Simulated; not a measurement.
C3H7ClSi can be A, `C[Si@H]1C[C@H]1Cl`, or B, `[SiH3][C@H]1C[C@@H]1Cl`.

Calculated with an electronic-structure code (gas phase, PBE0-D4/def2-TZVP geometries, no zero-point term in ΔE). CCSD(T)/CBS is the MP2 limit (def2-TZVPP, def2-QZVPP) plus CCSD(T) − MP2 in def2-TZVPP, frozen cores. DFT in def2-TZVPP. B3LYP here is the variant with VWN-RPA as its local correlation; programs differ in this.

(1) Which is lower in electronic energy at CCSD(T)/CBS, and by how much? (Best estimate.)

(2) Give E(B) − E(A) in kcal/mol with PBE0-D4, PBE-D4, r2SCAN-D4, ωB97M-V, MP2/def2-TZVPP, B3LYP-D4, B2PLYP. (Estimate.)

Largest T1 diagnostic: 0.010.

Results:

(1) Computed: A, by 6.1 kcal/mol.

(2) The calculation gave: PBE0-D4 6.4, PBE-D4 7.5, r2SCAN-D4 7.3, ωB97M-V 6.4, MP2/def2-TZVPP 5.0, B3LYP-D4 6.1, B2PLYP 5.7. None reverses the order clearly.

From PBE to PBE0 (25 % exact exchange), in def2-TZVPP and without D4, E(B) − E(A) moves by −1.1 kcal/mol. In def2-TZVPP, CCSD(T) changes the Hartree–Fock value by +4.2 kcal/mol (the triples alone add +0.6 kcal/mol) and MP2 changes it by +4.3 kcal/mol.

Wall times of runs on species here (12 atoms): PBE-D4/def2-TZVPP single point (2 runs), 2.1 to 3.6 s each; CCSD(T)/def2-TZVPP single point (2 runs), 1.7 to 3.3 min each. They ran on 4 threads of Arm Neoverse V1 or Intel Xeon Platinum 8488C. The hosts were shared, so the times are rough. The program was a development build.
